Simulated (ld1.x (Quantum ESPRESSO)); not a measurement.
**Logarithmic derivatives: Cr, TM**

```json
{"Element": "chromium", "Generator": "ld1.x (Quantum ESPRESSO) 7.5", "Type": "norm-conserving Troullier–Martins (Kleinman–Bylander form)", "Functional": "revPBE", "Relativity": "scalar-relativistic", "Frozen core": "[Ar]", "Valence charge": "6", "Reference configuration": "3d5.5 4s0.5 4p0", "Partial waves": "4p (bound, empty): rc 3.35 bohr; 3d (bound): rc 1.80 bohr; 4s (bound): rc 2.60 bohr", "Local potential": "the s channel", "Core correction": "Bessel-smoothed model core inside 1.00 bohr"}
```

The phase is arctan(r·u′/u) with u = r·R(r), unwrapped; energies in Ry, scanned from -2 to 5 Ry. A pole is an energy at which the radial function vanishes at the test radius. The pseudo phase is shifted by a multiple of π to meet the all-electron one at the reference energy, and phase errors are pseudo minus all-electron; the curves can meet again beyond the range given. Levels narrower than the energy grid can be missing from the lists of poles.

Task: For each channel, where are the poles, and over which energies does the pseudopotential scatter like the atom?

Result:

```
channel  radius (bohr)  reference energy (Ry)  poles, all-electron  poles, pseudo  unbroken range about the reference energy with phases within 0.05 rad  phase error 1 Ry above the reference energy (rad)
      s           3.63                  -0.27           0.38, 4.21     0.37, 3.56                                                              below 1.4                                             -0.007
      p           3.63                  -0.06           0.99, 4.91     0.97, 4.88                                                              below 2.1                                             -0.004
      d           3.63                  -0.14          -0.07, 2.14    -0.07, 2.54                                                              below 0.5                                             +0.352
```

Phases in the s channel:

| E (Ry) | all-electron | pseudo |
| --- | --- | --- |
| -2.00 | 1.349 | 1.349 |
| -1.76 | 1.328 | 1.328 |
| -1.52 | 1.301 | 1.300 |
| -1.28 | 1.261 | 1.261 |
| -1.04 | 1.198 | 1.198 |
| -0.80 | 1.079 | 1.078 |
| -0.56 | 0.764 | 0.763 |
| -0.32 | -0.352 | -0.352 |
| -0.08 | -1.220 | -1.221 |
| 0.16 | -1.466 | -1.467 |
| 0.40 | -1.577 | -1.580 |
| 0.64 | -1.651 | -1.656 |
| 0.88 | -1.714 | -1.724 |
| 1.12 | -1.784 | -1.802 |
| 1.36 | -1.878 | -1.920 |
| 1.60 | -2.040 | -2.163 |
| 1.84 | -2.420 | -2.881 |
| 2.08 | -3.359 | -3.950 |
| 2.32 | -4.096 | -4.345 |
| 2.56 | -4.367 | -4.499 |
| 2.80 | -4.491 | -4.581 |
| 3.04 | -4.562 | -4.635 |
| 3.28 | -4.609 | -4.674 |
| 3.52 | -4.644 | -4.707 |
| 3.76 | -4.671 | -4.737 |
| 4.00 | -4.694 | -4.769 |
| 4.24 | -4.715 | -4.804 |
| 4.48 | -4.734 | -4.851 |
| 4.72 | -4.752 | -4.926 |
| 4.96 | -4.771 | -5.082 |

Run time: the calculation behind this took 2 s of wall time on one thread (processor not recorded).
